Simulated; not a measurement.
Calculated with an electronic-structure code (gas phase, PBE0-D4/def2-TZVP geometries, no zero-point term in ΔE). CCSD(T)/CBS is the MP2 limit (def2-TZVPP, def2-QZVPP) plus CCSD(T) − MP2 in def2-TZVPP, frozen cores. This one scheme is used for every species. Functionals use def2-TZVPP. One conformer a species, not always the lowest.

Consider the hydrogenolysis of a C–C bond: `CC(F)C1=C[SiH2]1` + H₂ → `C1=C[SiH2]1` + `CCF`.

```
             level  ΔE (kcal/mol)
           PBE0-D4           -7.7
               PBE           -8.7
              PBE0           -9.5
CCSD(T)/def2-TZVPP           -8.1
```

Problem. What does CCSD(T)/CBS give? (An estimate is asked.)

Solution. The program gave: -8.0 kcal/mol. The listed levels differ from it by 0.3, -0.7, -1.5, -0.1 kcal/mol.

Largest T1 diagnostic among the species: 0.013.

In def2-TZVPP, CCSD(T) changes the Hartree–Fock value by +6.1 kcal/mol (the triples alone add +1.4 kcal/mol) and MP2 changes it by +7.7 kcal/mol. From PBE to PBE0 (25 % exact exchange), in def2-TZVPP and without D4, ΔE moves by −0.8 kcal/mol. The D4 term adds +3.2 kcal/mol with B3LYP and +1.8 kcal/mol with PBE0; it sums over pairs of atoms, weighted by their polarisabilities, and B3LYP, whose exchange is more repulsive, gets the larger term.

B3LYP here is the variant with VWN-RPA as its local correlation; programs differ in this.

CCSD(T)/CBS has its own doubt, a few kJ/mol and more with outer-core shells, so smaller differences from it don't rank the levels.

Wall-clock times of runs on species here (2 to 8 atoms): CCSD(T)/def2-QZVPP single point, 0.15 s; PBE0-D4/def2-TZVP vibrational analysis (3 runs), 0.15 to 30 s each. They ran on 2 threads of Intel Xeon at 2.7 GHz (where recorded). Some hosts were shared, so the times are rough. The program was a development build.
